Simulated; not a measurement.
Results of a calculation; reference values are marked as such.
Bk, configuration [Rn] 5f9 7s2 (the NIST ground configuration).

Code: a radial shooting solver on a logarithmic mesh with Libxc functionals. Model: Dirac Kohn-Sham, PBE, spin-unpolarised, spherical densities, point nucleus; open shells fill j = l - 1/2 first.

Energy parts (hartree):
part                       energy
total                 -32229.2341
kinetic                40875.5999
electron-nucleus      -84503.0128
Hartree                11927.4415
exchange-correlation    -529.2626

Orbitals (lengths in bohr, moments of r in powers of bohr; <r^-3> diverges for s and p1/2; r(90%) holds 90 % of the orbital's charge):
| orbital | occ. | eigenvalue (hartree) | <1/r> | <r> | <r^-3> | r(90%) |
|---|---|---|---|---|---|---|
| 1s1/2 | 2 | -4851.252 | 136.2 | 0.01257 | - | 0.0234 |
| 2s1/2 | 2 | -924.5756 | 34.81 | 0.05193 | - | 0.0826 |
| 2p1/2 | 2 | -892.5833 | 34.64 | 0.04175 | - | 0.0712 |
| 2p3/2 | 4 | -708.7422 | 24.24 | 0.05270 | 42900 | 0.0857 |
| 3s1/2 | 2 | -237.2321 | 12.56 | 0.1356 | - | 0.201 |
| 3p1/2 | 2 | -222.7723 | 12.44 | 0.1270 | - | 0.193 |
| 3p3/2 | 4 | -179.8172 | 9.677 | 0.1467 | 10890 | 0.220 |
| 3d3/2 | 4 | -157.5792 | 9.581 | 0.1261 | 1949 | 0.196 |
| 3d5/2 | 6 | -149.1523 | 9.058 | 0.1317 | 1452 | 0.203 |
| 4s1/2 | 2 | -62.23751 | 5.385 | 0.2933 | - | 0.420 |
| 4p1/2 | 2 | -55.63732 | 5.264 | 0.2909 | - | 0.422 |
| 4p3/2 | 4 | -44.14106 | 4.319 | 0.3288 | 2960 | 0.474 |
| 4d3/2 | 4 | -33.84237 | 4.144 | 0.3234 | 502.9 | 0.478 |
| 4d5/2 | 6 | -31.77224 | 3.960 | 0.3344 | 363.8 | 0.494 |
| 4f5/2 | 6 | -18.20805 | 3.712 | 0.3190 | 92.79 | 0.491 |
| 4f7/2 | 8 | -17.64488 | 3.643 | 0.3243 | 86.21 | 0.499 |
| 5s1/2 | 2 | -14.08341 | 2.425 | 0.6015 | - | 0.848 |
| 5p1/2 | 2 | -11.42540 | 2.309 | 0.6220 | - | 0.884 |
| 5p3/2 | 4 | -8.53688 | 1.951 | 0.7024 | 739.7 | 0.998 |
| 5d3/2 | 4 | -4.68167 | 1.730 | 0.7745 | 106.4 | 1.13 |
| 5d5/2 | 6 | -4.25273 | 1.658 | 0.8025 | 75.54 | 1.17 |
| 5f5/2 | 6 | -0.14855 | 1.106 | 1.233 | 9.279 | 2.01 |
| 5f7/2 | 3 | -0.09564 | 1.066 | 1.293 | 8.230 | 2.14 |
| 6s1/2 | 2 | -1.98381 | 1.008 | 1.332 | - | 1.90 |
| 6p1/2 | 2 | -1.21031 | 0.8884 | 1.493 | - | 2.16 |
| 6p3/2 | 4 | -0.76711 | 0.7289 | 1.771 | 104.8 | 2.59 |
| 7s1/2 | 2 | -0.14497 | 0.3139 | 3.989 | - | 5.92 |

The highest occupied level is 5f7/2 at -2.603 eV. Summed over all electrons, <r^2> = 92.81 bohr^2, which gives a Langevin (diamagnetic) susceptibility term of -73.5 x 10^-6 cm^3/mol. The density falls to 0.001 e/bohr^3 at r = 5.12 bohr. For comparison, the ionisation energy in NIST's Atomic Spectra Database is 6.198 eV (measured). In exact Kohn-Sham theory the highest level is minus the ionisation energy, but local and semilocal functionals leave it too shallow, through self-interaction and a potential that decays too fast; potentials with the right tail come closer.

Beside tabulated values, note that spin-unpolarised runs miss the spin-polarisation part of the exchange energy of open shells.

Timing: the calculation behind this took 0.31 s of wall time on one thread of Intel Xeon Platinum 8375C. The host was shared with other jobs.
